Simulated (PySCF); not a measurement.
Isomers of C6H14OSi. Method used: PBE0-D3(BJ)/def2-SVP geometry optimisation, gas phase (PySCF). Energies are electronic, without zero-point or thermal terms, for one conformer each. No frequencies were run at this level. Point groups hold within 0.08 Å.

Problem. Rank from lowest to highest electronic energy at this level (kcal/mol).
A. `[CH2:1]=[C:2]([CH3:3])[O:4][Si:5]([CH3:6])([CH3:7])[CH3:8]` with C1–C2–O4–Si5 4° (isopropenyloxytrimethylsilane)
B. `[CH3:1][CH2:2][C@H:3]1[CH2:4][SiH2:5][CH2:6][CH2:7][O:8]1` with C1–C2–C3–C4 177°, C2–C3–C4–Si5 175°, C3–C4–Si5–C6 -40°, C4–Si5–C6–C7 39°, Si5–C6–C7–O8 -55°
C. `[CH3:1][O:2][C@@H:3]1[CH2:4][CH2:5][C@@H:6]([CH3:7])[SiH2:8]1` with C1–O2–C3–C4 -70°, O2–C3–C4–C5 -159°, C3–C4–C5–C6 52°, C4–C5–C6–C7 -167°, C5–C6–Si8–C3 15°
D. `[CH3:1][CH:2]([CH3:3])[O:4][CH:5]1[CH2:6][SiH2:7][CH2:8]1` with C1–C2–O4–C5 -73°, C2–O4–C5–C6 -150°, O4–C5–C6–Si7 -147°, C5–C6–Si7–C8 18°, C6–Si7–C8–C5 -18°, O4–C5–C8–Si7 143°
E. `[CH2:1]=[C:2]([O:3][SiH3:4])[C:5]([CH3:6])([CH3:7])[CH3:8]` with C1–C2–O3–Si4 -1°

Solution. A (0.0), E (29.7), B (30.0), C (44.9), D (49.5).

As drawn, the lowest has an Si–O bond and a C=C bond outside aromatic rings, which the highest lacks; the highest has a four-membered ring, which the lowest lacks. Neighbours under 2.5 kcal/mol apart (C=C(O[SiH3])C(C)(C)C and CC[C@H]1C[SiH2]CCO1) can change places with a better method, another conformer or zero-point energy.

| SMILES | E (Eh) | E rel (kcal/mol) | dipole (D) | point group | A, B, C (MHz) |
| --- | --- | --- | --- | --- | --- |
| C=C(C)O[Si](C)(C)C | -601.04644 | 0.0 | 0.86 | near Cs | 2404, 1087, 994.0 |
| C=C(O[SiH3])C(C)(C)C | -600.99911 | 29.7 | 0.16 | Cs | 2959, 1025, 923.1 |
| CC[C@H]1C[SiH2]CCO1 | -600.99866 | 30.0 | 0.48 | C1 | 3197, 1112, 884.0 |
| CO[C@@H]1CC[C@@H](C)[SiH2]1 | -600.97483 | 44.9 | 1.56 | C1 | 3705, 1002, 838.3 |
| CC(C)OC1C[SiH2]C1 | -600.96752 | 49.5 | 1.03 | C1 | 4243, 844.7, 744.3 |

Timing: 5 timed runs behind this (PBE0-D3(BJ)/def2-SVP geometry optimisation; inputs of 22 atoms) took 88 s to 5.3 min of wall time each (median 3.4 min), on one thread of Arm Neoverse N1 or Arm Neoverse V1 (where recorded). Some hosts were shared with other jobs.
